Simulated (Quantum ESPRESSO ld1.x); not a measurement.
Q: These are the eigenvalues of the occupied orbitals of an atom or ion with whole-number occupations (Ry). All-electron calculation, scalar-relativistic Kohn-Sham, LDA (Slater exchange, VWN5 correlation), spin-polarised, spherical densities, point nucleus. Program: ld1.x of Quantum ESPRESSO 7.5.

| orbital | eigenvalue |
|---|---|
| 1s down | -9976.48 |
| 1s up | -9976.48 |
| 2s up | -1911.94 |
| 2s down | -1911.93 |
| 2p up | -1547.98 |
| 2p down | -1547.98 |
| 3s up | -492.257 |
| 3s down | -492.220 |
| 3p up | -392.841 |
| 3p down | -392.803 |
| 3d up | -315.472 |
| 3d down | -315.441 |
| 4s up | -129.834 |
| 4s down | -129.807 |
| 4p up | -97.4830 |
| 4p down | -97.4580 |
| 4d up | -68.0555 |
| 4d down | -68.0279 |
| 4f up | -37.8967 |
| 4f down | -37.8585 |
| 5s up | -29.6433 |
| 5s down | -29.5286 |
| 5p up | -19.3274 |
| 5p down | -19.1855 |
| 5d up | -9.36296 |
| 5d down | -9.20052 |
| 6s up | -4.22157 |
| 6s down | -4.07700 |
| 6p up | -1.83562 |
| 6p down | -1.73253 |
| 5f up | -0.37671 |
| 7s up | -0.31341 |
| 7s down | -0.29943 |
| 5f down | -0.22524 |

Which element is it, and in what charge state? The configuration may be excited. Open shells, if any, are filled with parallel spins first.

A: Z = 98, californium, charge 0: Cf in [Rn] 5f10 7s2. The list shows which subshells hold electrons but not how many an open one holds; the 1s level, -4988.2 hartree, gives Z - s = 99.9 by -(Z - s)^2/2, which with screening and relativity narrows Z to a few neighbours, and the depths of the outer levels then fix element, charge and occupations together.

Timing: the calculation behind this took 1.1 s of wall time on one thread (processor not recorded).
